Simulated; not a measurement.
**Relaxing a trial structure of CH6Al2BF**

The starting geometry of this gas-phase singlet was optimised with GFN2-xTB.

```yaml
atoms:
  - { symbol: C, position_ang: [-0.3277, -1.7706, -1.0593] }
  - { symbol: Al, position_ang: [0.3195, -0.9095, 0.6423] }
  - { symbol: Al, position_ang: [0.3422, -0.0966, -1.9394] }
  - { symbol: B, position_ang: [-1.6681, -1.1888, -1.5321] }
  - { symbol: F, position_ang: [0.6795, 0.3152, -3.4987] }
  - { symbol: H, position_ang: [-2.4334, -1.7226, -2.2429] }
  - { symbol: H, position_ang: [-1.9351, -0.0872, -1.1280] }
  - { symbol: H, position_ang: [-0.0783, -2.7934, -1.3620] }
  - { symbol: H, position_ang: [-0.6447, -0.1917, 1.6252] }
  - { symbol: H, position_ang: [1.7960, -1.0711, 1.1058] }
  - { symbol: H, position_ang: [0.7350, 1.0352, -0.9284] }
```

Q: Predict what it relaxes into with BLYP-D3(BJ)/def2-SVP.

A: A new bond forms, giving a structure with H7 bridging Al3 and B4, H11 bridging Al3 and Al2, given below by its coordinates. Distances that change by over a tenth: Al2–H11 (2.53 → 1.92 Å). Contacts that close: Al3–H7 (2.42 → 1.88 Å).

The energy falls by 0.57 eV over 15 steps:

```csv
step,E − E(last) (eV)
1,0.567
3,0.204
4,0.115
6,0.017
7,0.003
9,0.000
10,0.000
12,0.000
13,0.000
15,0.000
```

Final geometry (Å):

```xyz
11

C    -0.3657   -1.7456   -1.0595
Al    0.4330   -0.7464    0.5786
Al    0.1705   -0.0884   -1.9371
B    -1.6592   -1.2694   -1.6176
F     0.7968    0.5180   -3.3654
H    -2.6501   -1.8038   -2.0523
H    -1.6997    0.0172   -1.8065
H    -0.1455   -2.8256   -1.0392
H    -0.5657   -0.2534    1.7109
H     1.9669   -1.0768    0.8445
H     0.5036    0.7927   -0.5740
```

Frequencies at the end are all real (lowest 109 cm⁻¹). Run with an electronic-structure code, 26 s on 2 threads of Arm Neoverse V2, with other jobs on the host.
